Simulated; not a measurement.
The numbers below are computed, except where a source is named.
Md4+, 97 electrons, occupied as [Hg] 5f11 6p5.75 6d0.25 (fractional occupations, a model configuration).

Code: a radial shooting solver on a logarithmic mesh with Libxc functionals. Model: scalar-relativistic Kohn-Sham, PBEsol, spin-polarised, spherical densities, point nucleus; open shells are filled with parallel spins first (spin-orbit coupling, left out, can overturn this in heavy ions).

Energy parts (hartree):
total: -35642.1461
kinetic: 44074.3509
electron-nucleus: -92069.5230
Hartree: 12904.6261
exchange-correlation: -551.6002

Orbitals (lengths in bohr, moments of r in powers of bohr):
orbital  occ.  eigenvalue (hartree)   <1/r>      <r^2>      <r>
1s up       1             -5391.017   148.1  0.0001976  0.01177
1s down     1             -5391.017   148.1  0.0001976  0.01177
2s up       1             -1047.448   34.90   0.002918  0.04939
2s down     1             -1047.447   34.90   0.002918  0.04939
2p up       3             -835.7606   27.26   0.002775  0.04752
2p down     3             -835.7591   27.26   0.002775  0.04752
3s up       1             -273.3819   12.70    0.01877   0.1279
3s down     1             -273.3639   12.70    0.01876   0.1279
3p up       3             -215.9388   10.60    0.02106   0.1346
3p down     3             -215.9196   10.60    0.02106   0.1346
3d up       5             -173.7055   9.711    0.01770   0.1231
3d down     5             -173.6899   9.711    0.01770   0.1231
4s up       1             -74.57676   5.563    0.08496   0.2744
4s down     1             -74.56427   5.562    0.08496   0.2744
4p up       3             -55.92025   4.739     0.1024   0.3004
4p down     3             -55.90937   4.739     0.1024   0.3004
4d up       5             -39.83197   4.272     0.1106   0.3103
4d down     5             -39.81979   4.272     0.1106   0.3103
4f up       7             -23.66557   3.933     0.1041   0.2995
4f down     7             -23.64749   3.933     0.1040   0.2995
5s up       1             -18.63001   2.581     0.3442   0.5549
5s down     1             -18.57673   2.584     0.3436   0.5544
5p up       3             -12.62788   2.180     0.4473   0.6314
5p down     3             -12.56194   2.183     0.4465   0.6307
5d up       5              -7.07905   1.836     0.5986   0.7263
5d down     5              -7.00467   1.839     0.5977   0.7257
6s up       1              -4.03266   1.116      1.591    1.195
6s down     1              -3.96449   1.112      1.601    1.198
6p up       3              -2.56740  0.8768      2.435    1.476
6p down  2.75              -2.51336  0.8709      2.464    1.484
5f up       7              -1.99965   1.321      1.174   0.9935
5f down     4              -1.92499   1.317      1.190   0.9988
6d up    0.25              -1.33210  0.6130      4.766    2.055
6d down     0              -1.29780  0.6051      4.872    2.078

The highest occupied level is 6d up at -36.248 eV. Summed over all electrons, <r^2> = 44.51 bohr^2, which gives a Langevin (diamagnetic) susceptibility term of -35.2 x 10^-6 cm^3/mol. The density falls to 0.001 e/bohr^3 at r = 3.19 bohr. Spin moment in Bohr magnetons: 3.5.

Cost: the calculation behind this took 0.51 s of wall time on one thread of Arm Neoverse N1. The host was shared with other jobs, which can slow a run.
